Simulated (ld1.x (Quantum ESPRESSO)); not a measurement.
# Rn: one change to a TM semilocal potential, before and after

| Item | Value |
| --- | --- |
| Element | radon |
| Generator | ld1.x (Quantum ESPRESSO) 7.5 |
| Type | norm-conserving Troullier–Martins (semilocal form) |
| Functional | LDA (PZ) |
| Relativity | scalar-relativistic |
| Frozen core | [Xe] 4f14 5d10 |
| Valence charge | 8 |
| Reference configuration | 6s2 6p5.5 (charge +0.5) |
| Partial waves | 6s (bound): rc 1.55 bohr; 6p (bound): rc 2.20 bohr |
| Local potential | the p channel |
| Core correction | Bessel-smoothed model core inside 1.30 bohr |

All-electron outer shells of the reference configuration (LDA (PZ), scalar-relativistic, ld1.x):

```tsv
shell	level (eV)	outermost node (bohr)	outermost maximum (bohr)
5d	-50.93	0.48	0.94
6s	-26.51	0.90	1.64
6p	-11.91	1.04	2.03
```

Change: reference 6s2 6p6.

Cutoffs: the cutoffs (Ry, on a coarse ladder) from which the occupation-weighted sum of valence levels, in a spherical-Bessel basis at the reference potential, stays within 10 and 1 mRy of its value at 400 Ry; they do not see the model core or the augmentation charge, which bear on the density cutoff. Errors are all-electron minus pseudo energies relative to the spin-unpolarised reference configuration.

Question: What does the change do?

Answer: The potential gets neither clearly harder nor softer (40 Ry and 80 Ry → 35 Ry and 80 Ry); neither file shows a bound ghost. A semilocal file is local in each channel, so a ghost entry of none says nothing of the separable form that plane-wave codes build from it.

```tsv
quantity	base	changed
cutoff, loose	40 Ry	35 Ry
cutoff, tight	80 Ry	80 Ry
bound ghosts	none	none
largest error over its own tests, meV	-163	-179
s: phases at 2.40 bohr within 0.05 rad from the reference energy up to (Ry; the scan ends near 5)	1.8	2.1
p: phases at 2.40 bohr within 0.05 rad from the reference energy up to (Ry; the scan ends near 5)	3.4	3.7
```

Timing: of two timed runs behind this, the shorter took 1.8 s of wall time and the longer 2.4 s, on one thread (processor not recorded).
